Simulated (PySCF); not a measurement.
Bonds: Ga1-N2 2.057 Å, Ga1-F8 1.750 Å, Ga1-F9 1.750 Å, Ga1-F10 1.750 Å, N2-C3 1.150 Å, C3-C4 1.444 Å. C4 carries H5, H6, H7.

Geometry: PBE0-D3(BJ)/def2-SVP; GIAO shifts from PySCF 2.14, gas phase, non-relativistic, averaged over equivalent atoms.

At PBE/pcSseg-1 (pcSseg-2 on Ga) (180 basis functions, 26 s wall time on 1 thread of an Arm Neoverse V1, shared host):
```
    atoms  δ (ppm)
      Ga1    145.4
       N2    231.2
       C3    115.4
       C4      0.1
 H5/H6/H7     2.23
F8/F9/F10   -212.4
```

Chemical shifts δ = σref − σ; [Ga(H2O)6]3+ for ⁷¹Ga (1747.17 ppm); ¹⁵N (265.06 ppm) against NH3; ¹³C (180.03 ppm) and ¹H (31.20 ppm) against TMS; CFCl3 for ¹⁹F (144.73 ppm), all at this level.

What do these become at PBE0/pcSseg-1 (pcSseg-2 on Ga)?

## Answers


```
    atoms  δ at PBE0/pcSseg-1 (pcSseg-2 on Ga)  change
      Ga1                                146.7    +1.3
       N2                                231.7    +0.5
       C3                                120.5    +5.1
       C4                                  0.8    +0.7
 H5/H6/H7                                 2.30   +0.07
F8/F9/F10                               -207.3    +5.1
```

Referencing at the same level of theory: [Ga(H2O)6]3+ for ⁷¹Ga (σref 1817.03); ¹⁵N (σref 265.67) against NH3; TMS for ¹³C (σref 184.41) and ¹H (σref 31.27); ¹⁹F (σref 177.25) against CFCl3.

The largest change is at F8/F9/F10 (fluorine bonded to Ga). Cost: 180 basis functions, 28 s wall time on 1 thread of an Arm Neoverse V1, shared host.

Relativistic effects, spin–orbit coupling among them, are left out; they matter for Ga and for the light atoms bonded to it. Unscaled 19F shifts against computed CFCl3 carry errors that often reach 10 to 50 ppm. Experimental scales use liquid or dissolved standards, which lie at an offset from isolated NH3 (liquid NH3: subtract about 20 ppm). Unscaled 15N shifts of sp2 nitrogen come out 20 to 40 ppm too high even then.
